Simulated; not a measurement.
Results of a calculation; reference values are marked as such.
All-electron atom: the dubnium ion Db2+ in [Rn] 5f14 6d2 7s1.

Level of theory: scalar-relativistic Kohn-Sham, PBE, spin-polarised, spherical densities, finite nucleus; open shells are filled with parallel spins first (spin-orbit coupling, left out, can overturn this in heavy ions); Fermi nuclear charge, rms radius 5.96 fm (estimated from 0.836 A^(1/3) + 0.57 fm) (a radial shooting solver on a logarithmic mesh with Libxc functionals).

Energy parts (hartree):
total: -39447.4126
kinetic: 49649.1940
electron-nucleus: -102778.3046
Hartree: 14284.5613
exchange-correlation: -602.8632

Orbitals (lengths in bohr, moments of r in powers of bohr):
[
 {"orbital": "1s up", "occ.": "1", "eigenvalue (hartree)": "-5940.388", "<r>": "0.01105", "<r^2>": "0.0001756", "<1/r>": "159.7"},
 {"orbital": "1s down", "occ.": "1", "eigenvalue (hartree)": "-5940.388", "<r>": "0.01105", "<r^2>": "0.0001756", "<1/r>": "159.7"},
 {"orbital": "2s up", "occ.": "1", "eigenvalue (hartree)": "-1172.917", "<r>": "0.04635", "<r^2>": "0.002575", "<1/r>": "37.73"},
 {"orbital": "2s down", "occ.": "1", "eigenvalue (hartree)": "-1172.915", "<r>": "0.04635", "<r^2>": "0.002575", "<1/r>": "37.73"},
 {"orbital": "2p up", "occ.": "3", "eigenvalue (hartree)": "-919.4812", "<r>": "0.04520", "<r^2>": "0.002515", "<1/r>": "28.72"},
 {"orbital": "2p down", "occ.": "3", "eigenvalue (hartree)": "-919.4796", "<r>": "0.04520", "<r^2>": "0.002515", "<1/r>": "28.72"},
 {"orbital": "3s up", "occ.": "1", "eigenvalue (hartree)": "-308.7639", "<r>": "0.1202", "<r^2>": "0.01660", "<1/r>": "13.66"},
 {"orbital": "3s down", "occ.": "1", "eigenvalue (hartree)": "-308.7635", "<r>": "0.1202", "<r^2>": "0.01660", "<1/r>": "13.66"},
 {"orbital": "3p up", "occ.": "3", "eigenvalue (hartree)": "-240.3969", "<r>": "0.1279", "<r^2>": "0.01901", "<1/r>": "11.20"},
 {"orbital": "3p down", "occ.": "3", "eigenvalue (hartree)": "-240.3964", "<r>": "0.1279", "<r^2>": "0.01901", "<1/r>": "11.20"},
 {"orbital": "3d up", "occ.": "5", "eigenvalue (hartree)": "-192.9694", "<r>": "0.1173", "<r^2>": "0.01607", "<1/r>": "10.19"},
 {"orbital": "3d down", "occ.": "5", "eigenvalue (hartree)": "-192.9684", "<r>": "0.1173", "<r^2>": "0.01607", "<1/r>": "10.19"},
 {"orbital": "4s up", "occ.": "1", "eigenvalue (hartree)": "-85.12657", "<r>": "0.2572", "<r^2>": "0.07467", "<1/r>": "5.990"},
 {"orbital": "4s down", "occ.": "1", "eigenvalue (hartree)": "-85.12515", "<r>": "0.2572", "<r^2>": "0.07467", "<1/r>": "5.990"},
 {"orbital": "4p up", "occ.": "3", "eigenvalue (hartree)": "-62.93077", "<r>": "0.2835", "<r^2>": "0.09123", "<1/r>": "5.039"},
 {"orbital": "4p down", "occ.": "3", "eigenvalue (hartree)": "-62.92939", "<r>": "0.2835", "<r^2>": "0.09123", "<1/r>": "5.039"},
 {"orbital": "4d up", "occ.": "5", "eigenvalue (hartree)": "-44.85344", "<r>": "0.2927", "<r^2>": "0.09841", "<1/r>": "4.531"},
 {"orbital": "4d down", "occ.": "5", "eigenvalue (hartree)": "-44.85180", "<r>": "0.2927", "<r^2>": "0.09841", "<1/r>": "4.531"},
 {"orbital": "4f up", "occ.": "7", "eigenvalue (hartree)": "-27.17672", "<r>": "0.2805", "<r^2>": "0.09104", "<1/r>": "4.187"},
 {"orbital": "4f down", "occ.": "7", "eigenvalue (hartree)": "-27.17524", "<r>": "0.2805", "<r^2>": "0.09104", "<1/r>": "4.187"},
 {"orbital": "5s up", "occ.": "1", "eigenvalue (hartree)": "-20.88249", "<r>": "0.5155", "<r^2>": "0.2971", "<1/r>": "2.803"},
 {"orbital": "5s down", "occ.": "1", "eigenvalue (hartree)": "-20.87936", "<r>": "0.5155", "<r^2>": "0.2971", "<1/r>": "2.803"},
 {"orbital": "5p up", "occ.": "3", "eigenvalue (hartree)": "-13.65431", "<r>": "0.5894", "<r^2>": "0.3899", "<1/r>": "2.345"},
 {"orbital": "5p down", "occ.": "3", "eigenvalue (hartree)": "-13.65167", "<r>": "0.5895", "<r^2>": "0.3899", "<1/r>": "2.345"},
 {"orbital": "5d up", "occ.": "5", "eigenvalue (hartree)": "-7.30468", "<r>": "0.6747", "<r^2>": "0.5165", "<1/r>": "1.982"},
 {"orbital": "5d down", "occ.": "5", "eigenvalue (hartree)": "-7.30183", "<r>": "0.6745", "<r^2>": "0.5161", "<1/r>": "1.982"},
 {"orbital": "6s up", "occ.": "1", "eigenvalue (hartree)": "-3.73018", "<r>": "1.111", "<r^2>": "1.379", "<1/r>": "1.206"},
 {"orbital": "6s down", "occ.": "1", "eigenvalue (hartree)": "-3.71105", "<r>": "1.107", "<r^2>": "1.367", "<1/r>": "1.211"},
 {"orbital": "6p up", "occ.": "3", "eigenvalue (hartree)": "-2.01076", "<r>": "1.409", "<r^2>": "2.232", "<1/r>": "0.9196"},
 {"orbital": "6p down", "occ.": "3", "eigenvalue (hartree)": "-1.96925", "<r>": "1.396", "<r^2>": "2.189", "<1/r>": "0.9295"},
 {"orbital": "5f up", "occ.": "7", "eigenvalue (hartree)": "-1.51040", "<r>": "0.8998", "<r^2>": "0.9671", "<1/r>": "1.463"},
 {"orbital": "5f down", "occ.": "7", "eigenvalue (hartree)": "-1.49970", "<r>": "0.8933", "<r^2>": "0.9500", "<1/r>": "1.471"},
 {"orbital": "7s up", "occ.": "1", "eigenvalue (hartree)": "-0.78935", "<r>": "2.735", "<r^2>": "8.329", "<1/r>": "0.4603"},
 {"orbital": "6d up", "occ.": "2", "eigenvalue (hartree)": "-0.71499", "<r>": "2.159", "<r^2>": "5.358", "<1/r>": "0.5849"},
 {"orbital": "7s down", "occ.": "0", "eigenvalue (hartree)": "-0.70901", "<r>": "2.738", "<r^2>": "8.355", "<1/r>": "0.4590"},
 {"orbital": "6d down", "occ.": "0", "eigenvalue (hartree)": "-0.64174", "<r>": "2.136", "<r^2>": "5.254", "<1/r>": "0.5938"}
]

The highest occupied level is 6d up at -19.456 eV. The density falls to 0.001 e/bohr^3 at r = 4.08 bohr. For comparison, the ionisation energy in NIST's Atomic Spectra Database is 23 eV (theoretical). In exact Kohn-Sham theory the highest level is minus the ionisation energy, but local and semilocal functionals leave it too shallow, through self-interaction and a potential that decays too fast; potentials with the right tail come closer. The spin density at the nucleus is 787.9 e/bohr^3 (1s 2.5, 2s -1.7, 3s 1.3, 4s 1.2, 5s 1.5, 6s -61.1, 7s 844.2). The electron density at the nucleus is 2.137e+07 e/bohr^3 (large components only).

The run behind this took 0.38 s (wall time) on one thread (processor not recorded).
